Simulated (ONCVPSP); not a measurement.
**An all-electron radial function and its pseudo partner (actinium)**

Columns: radius, all-electron u(r) and pseudo u(r) of the 6p shell (level -20.14 eV) of actinium in the configuration [Xe] 4f14 5d10 6s2 6p6 6d1 7s2; PBEsol, scalar-relativistic, ONCV scheme, ONCVPSP 4.0.1.

```json
{"r (bohr)": "0.200", "all-electron": "0.1069", "pseudo": "0.0145"}
{"r (bohr)": "0.400", "all-electron": "0.0376", "pseudo": "0.0618"}
{"r (bohr)": "0.600", "all-electron": "-0.4288", "pseudo": "0.1471"}
{"r (bohr)": "0.800", "all-electron": "-0.2960", "pseudo": "0.2693"}
{"r (bohr)": "1.000", "all-electron": "0.1028", "pseudo": "0.4202"}
{"r (bohr)": "1.200", "all-electron": "0.4701", "pseudo": "0.5785"}
{"r (bohr)": "1.400", "all-electron": "0.7091", "pseudo": "0.7131"}
{"r (bohr)": "1.600", "all-electron": "0.8221", "pseudo": "0.8016"}
{"r (bohr)": "1.800", "all-electron": "0.8411", "pseudo": "0.8323"}
{"r (bohr)": "2.000", "all-electron": "0.8001", "pseudo": "0.8000"}
{"r (bohr)": "2.200", "all-electron": "0.7262", "pseudo": "0.7262"}
{"r (bohr)": "2.400", "all-electron": "0.6384", "pseudo": "0.6384"}
{"r (bohr)": "2.600", "all-electron": "0.5485", "pseudo": "0.5485"}
{"r (bohr)": "2.800", "all-electron": "0.4636", "pseudo": "0.4636"}
{"r (bohr)": "3.000", "all-electron": "0.3871", "pseudo": "0.3872"}
{"r (bohr)": "3.200", "all-electron": "0.3203", "pseudo": "0.3204"}
{"r (bohr)": "3.400", "all-electron": "0.2632", "pseudo": "0.2632"}
{"r (bohr)": "3.600", "all-electron": "0.2151", "pseudo": "0.2151"}
{"r (bohr)": "3.800", "all-electron": "0.1750", "pseudo": "0.1750"}
{"r (bohr)": "4.000", "all-electron": "0.1418", "pseudo": "0.1418"}
{"r (bohr)": "4.200", "all-electron": "0.1146", "pseudo": "0.1146"}
{"r (bohr)": "4.400", "all-electron": "0.0923", "pseudo": "0.0923"}
{"r (bohr)": "4.600", "all-electron": "0.0742", "pseudo": "0.0742"}
{"r (bohr)": "4.800", "all-electron": "0.0595", "pseudo": "0.0595"}
{"r (bohr)": "5.000", "all-electron": "0.0476", "pseudo": "0.0476"}
{"r (bohr)": "5.200", "all-electron": "0.0380", "pseudo": "0.0380"}
```

(1) How many radial nodes do the two functions have?

(2) At about which radius was the pseudo-wave matched?

(3) Where does each function peak?

(4) Is the pseudo-wave norm-conserving?

## Answers

(1) The all-electron 6p function has n − l − 1 = 4 (the table is too coarse to show those close to the nucleus); the pseudo-wave has 0, since the states of the same l below it are removed with the core.

(2) 2.05 bohr, where the columns begin to agree (steps of 0.20 bohr).

(3) Outermost all-electron maximum near 1.80 bohr, pseudo maximum near 1.80 bohr (to the table’s step).

(4) Yes: the ONCV scheme keeps the norm inside the radius equal to the all-electron one, which fixes the energy derivative of the logarithmic derivative at the level.

Cost: the ONCVPSP run behind this took 6.3 s of wall time on one thread (processor not recorded).
